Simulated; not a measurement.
Consider the substitution at a C–Si bond: `N=C(N)[SiH2]N` + NH₃ → `N=C(N)N` + `N[SiH3]`.

Gas-phase electronic energies from the program, PBE0-D4/def2-TZVP geometries. CCSD(T)/CBS adds triple-zeta CCSD(T) − MP2 to the extrapolated MP2 energy (def2 sets, frozen cores). This one scheme is used for every species. Functionals use def2-TZVPP. One conformer a species, not always the lowest.

```tsv
species	ωB97M-V energy (Eh)
`N=C(N)[SiH2]N`	-496.08309
NH₃	-56.55141
`N=C(N)N`	-205.38635
`N[SiH3]`	-347.24427
```

Problem. Work out ΔE.

Solution. ΔE = (-205.38635) + (-347.24427) − (-496.08309) − (-56.55141) = 0.00388 Eh = +2.4 kcal/mol. CCSD(T)/CBS gives +3.8 kcal/mol.

Largest T1 diagnostic among the species: 0.013.

From PBE to PBE0 (25 % exact exchange), in def2-TZVPP and without D4, ΔE moves by −1.4 kcal/mol. The D4 term adds +1.6 kcal/mol with B3LYP and +0.9 kcal/mol with PBE0; it sums over pairs of atoms, weighted by their polarisabilities, and B3LYP, whose exchange is more repulsive, gets the larger term. In def2-TZVPP, CCSD(T) changes the Hartree–Fock value by +6.0 kcal/mol (the triples alone add +0.9 kcal/mol) and MP2 changes it by +6.4 kcal/mol.

B3LYP here is the variant with VWN-RPA as its local correlation; programs differ in this.

Wall times of runs on species here (4 to 12 atoms): PBE0-D4/def2-TZVPP single point (4 runs), 0.46 to 3 s each; CCSD(T)/def2-TZVPP single point (4 runs), 1.6 s to 3.1 min each. They ran on 2 to 4 threads of various AMD EPYC and Arm Neoverse processors. The hosts were shared with other jobs. The program was a development build.
